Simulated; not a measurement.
Results of a calculation; reference values are marked as such.
Question: Valence configurations of the polonium ion Po3+. Level of theory: non-relativistic Kohn-Sham, PBEsol, spin-unpolarised, spherical densities, point nucleus; relativity is left out, which matters for an element this heavy (a radial shooting solver on a logarithmic mesh with Libxc functionals). Order these by energy: [Xe] 4f14 5d9.5 6s2 6p1.5; [Xe] 4f13.5 5d9 6s2 6p2.5; [Xe] 4f13.5 5d9.5 6s2 6p2; [Xe] 4f14 5d8 6s2 6p3; [Xe] 4f13.5 5d10 6s2 6p1.5; [Xe] 4f11.5 5d9.5 6s2 6p4; [Hg] 6p1; [Xe] 4f12 5d10 6s2 6p3; [Xe] 4f14 5d9 6s2 6p2; [Xe] 4f14 5d10 6s1 6p2.

Answer: From the lowest, in eV above it: [Hg] 6p1 0.000; [Xe] 4f14 5d10 6s1 6p2 9.062; [Xe] 4f14 5d9.5 6s2 6p1.5 18.588; [Xe] 4f14 5d9 6s2 6p2 38.089; [Xe] 4f14 5d8 6s2 6p3 79.849; [Xe] 4f13.5 5d10 6s2 6p1.5 99.994; [Xe] 4f13.5 5d9.5 6s2 6p2 120.00; [Xe] 4f13.5 5d9 6s2 6p2.5 140.93; [Xe] 4f12 5d10 6s2 6p3 431.48; [Xe] 4f11.5 5d9.5 6s2 6p4 578.70. NIST lists [Hg] 6p1 as the ground configuration; this level of theory agrees among the configurations tried. The energies are those of spherical spin-averaged densities, not of single terms. Relativity is left out, which favours d and f over s occupation in heavy atoms.

Cost: 10 timed runs behind this took 0.16 to 0.18 s of wall time each (median 0.17 s), on one thread (processor not recorded).
